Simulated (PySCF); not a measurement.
The group X on SiH2Cl-X is varied. All species are isolated molecules in the gas phase. One relaxed conformer stands for each flexible species; it need not be the lowest. Strings in code marks are SMILES. In the def2 sets, heavy atoms carry core potentials. All members: neutral, multiplicity 1. Level: B3LYP-D3(BJ)/def2-TZVP // PBE0-D4/def2-TZVP (PySCF), beside PBE-D3(BJ)/def2-TZVP // PBE0-D4/def2-TZVP (PySCF) at the same geometries. B3LYP has the VWN-RPA correlation part, as in Gaussian. Delta-SCF ions had no search for a lower state.  The removal energy is E(N − 1 electrons) − E(N electrons) at the parent's geometry.

```tsv
species	vertical ionisation energy (Delta-SCF), PBE (eV)	vertical ionisation energy (Delta-SCF), B3LYP-D3(BJ) (eV)
`CC(=O)[SiH2]Cl` (O–C–Si–Cl torsion 180°)	9.00	9.29
`CN[SiH2]Cl` (C–N–Si–Cl torsion 69°)	9.24	9.45
`[SiH3][SiH2]Cl`	9.91	10.19
`CC[SiH2]Cl` (C–C–Si–Cl torsion 61°)	10.06	10.44
`B[SiH2]Cl` (H–B–Si–Cl torsion 87°)	10.14	withheld
`Cl[SiH2]Cl`	10.78	11.22
`F[SiH2]Cl`	11.28	11.68
```

Q: Fit y = a + b·x, y being the vertical ionisation energy (Delta-SCF) at the first level, to the 6 complete rows by least squares, with x = the PBE value in eV. Give a, b and the rms residual, and predict the withheld value.

A: Means of the 6 rows: x̄ = 10.045, ȳ = 10.378 eV. Σ(x − x̄)² = 3.8239 and Σ(x − x̄)(y − ȳ) = 4.1372, so b = 1.082 and a = ȳ − b·x̄ = -0.491 eV. The rms residual is 0.045 eV. At x = 10.14 the line gives 10.48 eV. The run for `B[SiH2]Cl` (H–B–Si–Cl torsion 87°) gave 10.42 eV, so the line is off by 0.06 eV, within twice the rms residual.

Codes: PySCF.
